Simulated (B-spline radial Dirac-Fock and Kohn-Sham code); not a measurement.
# Core and valence levels of Fe⁷⁺

System: Fe⁷⁺ in the configuration [Ar] 3d1, inside a Watson sphere of charge -7 and radius 1.6 Å (a model of the Madelung potential; inside it an electron's potential energy is raised by 63.0 eV); nuclear rms radius 3.7377 fm (A = 56).

These are calculated numbers from a radial finite-basis atomic code; the model is Dirac-Fock (average of configuration) total-energy differences with a finite nucleus, the Breit interaction including its frequency dependence, and self-energy and vacuum-polarisation corrections. The model has no electron correlation. Energies are counted from the vacuum level.

All terms are in eV, carry their sign (relaxation lowers the binding energy) and add up to the binding energy; ⟨r⟩ is the mean radius of the orbital in the initial state.

```
subshell  −ε (Koopmans)  relaxation  Breit    QED  binding energy  ⟨r⟩ (bohr)
      1s         7263.6      -32.31  -7.82  -3.59          7219.9       0.058
      2s          972.0       -9.71  -0.52  -0.36           961.4       0.265
   2p1/2          845.7      -11.26  -0.88   0.05           833.6       0.232
   2p3/2          833.1      -11.08  -0.57   0.02           821.4       0.235
      3s          187.2       -1.31  -0.07  -0.06           185.7       0.759
   3p1/2          144.9       -1.34  -0.11   0.01           143.5       0.776
   3p3/2          143.0       -1.31  -0.06   0.00           141.6       0.782
      3d          88.13       -1.27   0.01   0.01           86.88       0.783
```

For the deepest level, K (1s), the Breit terms make up -0.108 % of the binding energy, QED -0.050 % and orbital relaxation -0.448 %.

Spin-orbit splittings: 2p 12.20 eV, 3p 1.87 eV.
